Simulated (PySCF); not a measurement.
Orbital gap (eV) of eight silicon and germanium compounds: PBE beside M06-2X, computed with PySCF for isolated molecules in the bases named; differences from unrounded values. The eight are the first of their class met in an unordered collection, after screening for sound electronic states; none was chosen by its value. Each molecule has one DFT geometry for both levels.

```
molecule                                                       basis  M06-2X   PBE  difference
--------------------------------------------------------  ----------  ------  ----  ----------
Ge(H)3(OAc) (C2H6GeO2), SMILES CC(=O)[O][GeH3]             def2-TZVP   10.63     …           …
CH8O2Si3, SMILES C[Si@H]1O[SiH2][Si@@H]1O                  def2-TZVP    7.51  3.88       -3.64
Si(Cl)2(H)(SeH) (Cl2H2SeSi), SMILES Cl[SiH](Cl)[SeH]       def2-TZVP    8.85     …           …
Si(H)2(SeH)2 (H4Se2Si), SMILES [SeH][SiH2][SeH]           def2-TZVPD    7.93  4.35       -3.58
C₂H₈FNSi₂, SMILES F[C@H]([SiH3])/N=C\[SiH3]                def2-TZVP    8.44  3.82       -4.62
C4H10Si2, SMILES [SiH2]([SiH2]C#C)CC                       def2-TZVP    9.21  5.33       -3.88
cyclobutylmethylsilane (C₅H₁₂Si), SMILES C1CC(C[SiH3])C1   def2-TZVP   10.56     …           …
B(Me)(SiH3)2 (CH₉BSi₂), SMILES [SiH3]B([SiH3])C            def2-TZVP    7.16  3.09       -4.06
```

What belongs in the gaps? (An estimate is asked for; the answer gives what the named calculation found.)


- Si(Cl)2(H)(SeH) (Cl2H2SeSi), SMILES Cl[SiH](Cl)[SeH], PBE: 4.87
- Si(Cl)2(H)(SeH) (Cl2H2SeSi), SMILES Cl[SiH](Cl)[SeH], difference: -3.98
- cyclobutylmethylsilane (C₅H₁₂Si), SMILES C1CC(C[SiH3])C1, PBE: 6.76
- cyclobutylmethylsilane (C₅H₁₂Si), SMILES C1CC(C[SiH3])C1, difference: -3.80
- Ge(H)3(OAc) (C2H6GeO2), SMILES CC(=O)[O][GeH3], PBE: 5.42
- Ge(H)3(OAc) (C2H6GeO2), SMILES CC(=O)[O][GeH3], difference: -5.22

PBE lies below M06-2X in 8 and above it in 0 of the eight; the mean signed difference is -4.10 and the largest -5.22 eV.
